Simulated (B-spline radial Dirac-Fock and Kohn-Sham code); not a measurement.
**Form factor and incoherent scattering function of U⁺**

System: U⁺, 1s2 2s2 2p6 3s2 3p6 3d10 4s2 4p6 4d10 4f14 5s2 5p6 5d10 5f3 6s2 6p6 6d1 7s1 (an excited configuration).

Input of the calculation (task.json; shells as n, l, electrons):

```json
{"items": [{
  "Z": 92,
  "q": 1,
  "cfg": [[1, 0, 2], [2, 0, 2], [2, 1, 6], [3, 0, 2], [3, 1, 6], [3, 2, 10], [4, 0, 2], [4, 1, 6], [4, 2, 10], [4, 3, 14], [5, 0, 2], [5, 1, 6], [5, 2, 10], [5, 3, 3], [6, 0, 2], [6, 1, 6], [6, 2, 1], [7, 0, 1]],
  "A": 238,
  "rrms": 5.8571,
  "do": ["scatter"],
  "s": [0.0, 0.05, 0.1, 0.15, 0.2, 0.25, 0.3, 0.35, 0.4, 0.45, 0.5, 0.6, 0.7, 0.8, 0.9, 1.0, 1.1, 1.2, 1.4, 1.6, 1.8, 2.0, 2.5, 3.0, 3.5, 4.0, 5.0, 6.0],
  "pz": [0, 0.1, 0.14, 0.19, 0.26, 0.36, 0.49, 0.68, 0.94, 1.3, 1.8, 2.4, 3.4, 4.6, 6.4, 8.8, 12.0, 17.0, 23.0, 31.0, 43.0],
  "hv_scatter": [2000, 5000, 30000, 50000, 100000, 200000, 500000, 1000000]
}]}
```

Launch: `python xray_run.py task.json out`

The computed values come from a radial B-spline solver: Dirac-Fock orbitals of the configuration average with a finite nucleus. f₀ is the Fourier transform of the spherical electron density, S the Waller-Hartree incoherent function, and s = sin θ/λ.

```tsv
s (Å⁻¹)	f₀	S
0	91.000	0.000
0.05	89.577	1.698
0.1	86.048	4.990
0.15	81.654	8.297
0.2	77.107	11.409
0.25	72.701	14.316
0.3	68.582	17.076
0.35	64.814	19.671
0.4	61.392	22.049
0.45	58.274	24.219
0.5	55.407	26.237
0.6	50.271	30.020
0.7	45.786	33.570
0.8	41.869	36.878
0.9	38.452	39.932
1	35.455	42.715
1.1	32.791	45.211
1.2	30.388	47.427
1.4	26.190	51.198
1.6	22.694	54.417
1.8	19.879	57.322
2	17.708	60.005
2.5	14.338	65.873
3	12.293	70.475
3.5	10.493	73.872
4	8.819	76.406
5	6.374	80.020
6	5.134	82.531
```

f₀ starts at the number of electrons, 91, and has fallen to half at s ≈ 0.71 Å⁻¹. The sum of ⟨r²⟩ over the electrons is 81.53 bohr².
